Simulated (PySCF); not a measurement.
# Nuclear quadrupole coupling in `CO[C@@H](C)CC(=O)C=O`

Compound: C₆H₁₀O₃.
Cartesian coordinates in Å at the GFN2-xTB level; atoms count from 1:
```xyz
19
C6H10O3 angstrom
C     -2.681    0.630   -0.786
O     -1.364    0.231   -1.069
C     -0.530    0.065    0.065
C     -0.848   -1.200    0.862
C      0.902    0.030   -0.478
C      1.955    0.266    0.556
O      1.772    0.410    1.739
C      3.378    0.337   -0.003
O      3.653    0.262   -1.166
H     -2.696    1.522   -0.147
H     -3.138    0.866   -1.746
H     -3.258   -0.164   -0.300
H     -0.637    0.941    0.727
H     -0.799   -2.071    0.212
H     -0.127   -1.308    1.668
H     -1.842   -1.145    1.297
H      1.012    0.790   -1.257
H      1.098   -0.928   -0.966
H      4.139    0.477    0.786
```

Field gradients from the PBE0/pcSseg-1 density (PySCF, non-relativistic), principal values in atomic units, ordered |Vxx| ≤ |Vyy| ≤ |Vzz|:

| atom | Vxx | Vyy | Vzz |
| --- | --- | --- | --- |
| O2 | -0.0064 | -2.0170 | 2.0234 |
| O7 | 0.4175 | 1.6417 | -2.0592 |
| O9 | 0.3151 | 1.8098 | -2.1250 |

Q: Find the asymmetry η = (Vxx − Vyy)/Vzz and the couplings χ = eQV/h (234.96 MHz × Q in barn × V in au), with Q(17O) = −0.0256 b.

A: 
```csv
atom,environment,nucleus,η,χzz (MHz),χxx (MHz),χyy (MHz)
O2,ether oxygen,17O,0.99,-12.17,0.04,12.13
O7,ketone oxygen,17O,0.59,12.39,-2.51,-9.87
O9,aldehyde oxygen,17O,0.70,12.78,-1.90,-10.89
```

At O2 η is above 0.9: Vyy and Vzz are nearly equal in size and opposite in sign, so a small change could swap them and flip the sign of χzz. The tensor is traceless: Vxx + Vyy + Vzz = 0.

Q: What is Vzz at O9 in SI units (1 au = 9.71736 × 10²¹ V/m²)?

A: -2.1250 au = -20.649 × 10²¹ V/m².

Q: And the gradient at the other heavy atoms, for which no coupling is worked out here?

A: 
| atom | environment | Vzz (au) | η |
| --- | --- | --- | --- |
| C1 | methoxy carbon | 0.373 | 0.09 |
| C3 | sp3 carbon bound to oxygen | 0.336 | 0.26 |
| C4 | methyl carbon | 0.061 | 0.28 |
| C5 | sp3 carbon next to a carbonyl | 0.051 | 0.46 |
| C6 | ketone carbonyl carbon | 0.559 | 0.12 |
| C8 | aldehyde carbon | 0.563 | 0.09 |

Q: What couplings would deuterons (Q(2H) = 0.00286 b) have in place of the hydrogens, at this geometry?

A: 
| atom | bonded to | bond length (Å) | Vzz (au) | η | χzz (kHz) |
| --- | --- | --- | --- | --- | --- |
| H10 | C1 | 1.097 | 0.2893 | 0.08 | 194 |
| H11 | C1 | 1.089 | 0.3064 | 0.06 | 206 |
| H12 | C1 | 1.095 | 0.2931 | 0.07 | 197 |
| H13 | C3 | 1.104 | 0.2725 | 0.05 | 183 |
| H14 | C4 | 1.088 | 0.3145 | 0.02 | 211 |
| H15 | C4 | 1.086 | 0.3132 | 0.02 | 210 |
| H16 | C4 | 1.087 | 0.3171 | 0.02 | 213 |
| H17 | C5 | 1.094 | 0.2981 | 0.03 | 200 |
| H18 | C5 | 1.093 | 0.3004 | 0.04 | 202 |
| H19 | C8 | 1.105 | 0.2709 | 0.00 | 182 |

The structure is a single GFN2-xTB conformer in the gas phase; no vibrational or solvent corrections. GFN2-xTB bond lengths can be off by several hundredths of an ångström, more for odd bonds, and the gradients follow them. These gradients aren't converged with respect to the basis.

These values come from a run that also computed NMR shieldings. On one thread, Arm Neoverse V2 (aarch64), no GPU (shared host), this took 35 s wall and 0.97 GiB of memory at its peak.
